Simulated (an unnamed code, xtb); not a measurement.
One start, two levels: C2H8F2Si2 (intended: SMILES C[Si](C)(F)[SiH2]F), positions of Si2 and C3 exchanged.

```xyz
14

C     -1.3085    -0.5555     1.1692
Si     1.4904    -1.0418     0.0626
C     -0.2110    -0.3831    -0.3305
F     -0.8702    -1.2542    -1.6147
Si    -0.0586     1.7719    -0.8918
F      0.9365     1.9296    -2.2438
H     -2.3188    -0.1616     0.9348
H     -1.3844    -1.6258     1.4504
H     -0.8741     0.0190     2.0130
H      2.1421    -0.9369    -0.8290
H      1.9232    -0.4668     0.9068
H      1.4164    -2.1124     0.3432
H     -1.3986     2.2912    -1.2021
H      0.5154     2.5262     0.2321
```
Charge 0, spin multiplicity 1.

With GFN2-xTB in xtb 6.7.1 the first stationary point (minimum) lies 298.2 kcal/mol below the start; the exchanged atoms stay in their new places, giving an isomer of the intended structure (relative to the intended bonds: lost C1–Si2, Si2–F4, Si2–Si5, C3–H10 …; formed C1–C3, Si2–H10, Si2–H11, Si2–H12 …), SMILES C[C@](F)([SiH3])[SiH2]F; point group C1.

**Question.** What does PBE0/def2-TZVP, restricted (unnamed code) give from the same start?

**Answer.** The same connectivity: the first stationary point (minimum) lies 224.9 kcal/mol below the start; it is the same isomer (relative to the intended bonds: lost C1–Si2, Si2–F4, Si2–Si5, C3–H10 …; formed C1–C3, Si2–H10, Si2–H11, Si2–H12 …), SMILES C[C@](F)([SiH3])[SiH2]F; point group C1.
Bonds (Å): C1–C3 1.520, C1–H7 1.095, C1–H8 1.093, C1–H9 1.093, Si2–C3 1.906, Si2–H10 1.482, Si2–H11 1.488, Si2–H12 1.486, C3–F4 1.420, C3–Si5 1.889, Si5–F6 1.599, Si5–H13 1.482, Si5–H14 1.484; angles (°): C3–C1–H7 111.5, C3–C1–H8 110.6, C3–C1–H9 110.6, H7–C1–H8 107.8, H7–C1–H9 108.2, H8–C1–H9 108.0, C3–Si2–H10 110.4, C3–Si2–H11 108.5, C3–Si2–H12 108.4, H10–Si2–H11 109.8, H10–Si2–H12 110.3, H11–Si2–H12 109.4, C1–C3–Si2 111.8, C1–C3–F4 107.9 (the first ones only). PBE0: Another start of this set ends 68.5 kcal/mol lower at this level (the intended structure, SMILES C[Si](C)(F)[SiH2]F; C1). Bonds are judged by distance (1.2 times the sum of covalent radii, 1.32 for bridging hydrogen, 1.5 where pieces are held stiffly; atoms across a flat four-ring of two O, N, S or halogen bridges, and doubly bridged s-block atoms, are not joined).
